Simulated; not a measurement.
Br2Sn, charge +1, doublet, at a GFN2-xTB geometry (such geometries of metal compounds can be far from the true shape) (a state made from the parent by changing its charge; the spin is typed, not shown lowest) (all electrons, no relativity). Base run: SVWN5/STO-3G.

The input:
Input:
```yaml
crystal:
  periodic: [false, false, false]
  atoms:
    - {symbol: Sn, position_ang: [-0.02282736, -0.00101572, 1.02101170]}
    - {symbol: Br, position_ang: [1.03639339, 1.68673076, -0.70481009]}
    - {symbol: Br, position_ang: [-1.00378288, -1.68527973, -0.75377805]}
basis:
  gaussian:
    orbitals: STO-3G
hamiltonian:
  xc: {name: SVWN5}
total_charge: 1
magnetization: {spin_polarized: true, initial_magnetization: 1}
```

Variants of this job, named by their change:

```csv
change,ΔE vs base (eV),<S^2>
base,0.00,0.751
charge = 2; multiplicity = 3,13.48,2.001
charge = 1; multiplicity = 4,2.86,3.751
reference = restricted open-shell,0.00,0.750
charge = 3; multiplicity = 2,___,___
charge = 0; multiplicity = 1,-6.51,0.000
charge = 1; multiplicity = 6,9.29,8.751
charge = 2; multiplicity = 3; reference = restricted open-shell,13.48,2.000
charge = 2; multiplicity = 1,___,0.000
```

Problem. What belongs in the gaps?

Solution. 
- charge = 3; multiplicity = 2, ΔE vs base (eV): 33.53
- charge = 3; multiplicity = 2, <S^2>: 1.050
- charge = 2; multiplicity = 1, ΔE vs base (eV): 13.56

All states are at the same geometry, so the differences are vertical. Another spin state of an ion may lie lower. Anions depend strongly on diffuse functions, and one that lies above the neutral species isn't bound at this level. A row whose <S^2> is well above S(S+1) is a mixture of spin states.
